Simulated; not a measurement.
Consider the ligand exchange at a Ga–C bond: `C=[C]([GaH2])[GaH][F]` + `N=CO` → `O/C=[N]/[GaH2]` + `C=[CH][GaH][F]`.

Gas-phase electronic energies from the program, PBE0-D4/def2-TZVP geometries. CCSD(T)/CBS adds triple-zeta CCSD(T) − MP2 to the extrapolated MP2 energy (def2 sets, frozen cores). This one scheme is used for every species. Functionals use def2-TZVPP. For Ga outer-core shells are correlated without core-valence functions, which leaves a few kJ/mol of doubt a bond. Scalar relativity is left out up to krypton. Each species was taken in one conformer, which may not be the lowest.

CCSD(T)/CBS gives -32.5 kJ/mol.

Another level gave -40.3 kJ/mol. Which?
A. RPA@PBE/def2-TZVPP
B. r2SCAN/def2-TZVPP
C. CCSD/def2-TZVPP
D. CAM-B3LYP/def2-TZVPP

B. r2SCAN -40.3, RPA@PBE/def2-TZVPP -32.0, CAM-B3LYP -44.5, CCSD/def2-TZVPP -36.0 kJ/mol.

What do rigid-rotor, harmonic-oscillator terms from PBE0-D4/def2-TZVP frequencies (298.15 K, 1 bar) make of the CCSD(T)/CBS value? (An estimate is asked.)

Computed: ΔZPE = -1.3 kJ/mol, ΔH = -33.7 kJ/mol, ΔS = 7 J/(mol·K), ΔG = -35.8 kJ/mol. Modes under 50 cm⁻¹ make the entropy rough.

Largest T1 diagnostic among the species: 0.016.

From BLYP to BHLYP (50 % exact exchange), in def2-TZVPP and without D4, ΔE moves by +4.1 kJ/mol. In def2-TZVPP, CCSD(T) changes the Hartree–Fock value by +8.7 kJ/mol (the triples alone add +1.0 kJ/mol) and MP2 changes it by +8.0 kJ/mol. The D4 term adds +5.5 kJ/mol with B3LYP and +2.9 kJ/mol with PBE0; it sums over pairs of atoms, weighted by their polarisabilities, and B3LYP, whose exchange is more repulsive, gets the larger term.

B3LYP here is the variant with VWN-RPA as its local correlation; programs differ in this.

CCSD(T)/CBS has its own doubt, a few kJ/mol and more with outer-core shells, so smaller differences from it don't rank the levels.

Wall times of runs on species here (6 to 10 atoms): PBE0-D4/def2-TZVPP single point (4 runs), 0.85 to 6.5 s each on 2 to 4 threads; PBE0-D4/def2-TZVP vibrational analysis (4 runs), 23 to 62 s each on 2 to 4 threads, plus one NVIDIA H100 GPU for one of the runs. They ran on various AMD EPYC and Arm Neoverse processors (where recorded). Some hosts and some GPUs were shared, so the times are rough. The program was a development build.
